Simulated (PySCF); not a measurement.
Isomers of CH7B2N. Isolated molecules, 0 K electronic values unless said otherwise. One relaxed conformer stands for each flexible species; it need not be the lowest. Strings in code marks are SMILES.

The numbers are results of PBE-D3(BJ)/def2-TZVP // B3LYP-D3(BJ)/def2-TZVP in PySCF 2.14.0, not measurements. Delta-SCF ions had no search for a lower state. Excitations are Tamm–Dancoff values on a coarser integration grid. The basis has no diffuse functions, so Rydberg states are missing or too high.

```
species                         S1–T1 gap (TDA) (eV)  S1 oscillator strength  vertical ionisation energy (Delta-SCF) (eV)   LUMO (eV)
------------------------------  --------------------  ----------------------  -------------------------------------------  ----------
`BBCN`                                          0.39                   0.049                                         8.62       -2.65
`BCNB`                                    (withheld)                   0.012                                   (withheld)  (withheld)
`BNBC` (B–N–B–C torsion 180°)             (withheld)                   0.000                                            –       -2.00
`NBCB`                                    (withheld)                   0.062                                        10.08       -2.17
`BBNC`                                          0.51                   0.000                                         9.59       -2.52
`B(N)BC` (C–B–B–N torsion 93°)                  0.78                   0.008                                         9.36       -1.96
```

Some entries are withheld; supply them.


- `BCNB`, S1–T1 gap (TDA) (eV): 0.31
- `BCNB`, vertical ionisation energy (Delta-SCF) (eV): 9.83
- `BCNB`, LUMO (eV): -2.68
- `BNBC` (B–N–B–C torsion 180°), S1–T1 gap (TDA) (eV): 0.42
- `NBCB`, S1–T1 gap (TDA) (eV): 0.70
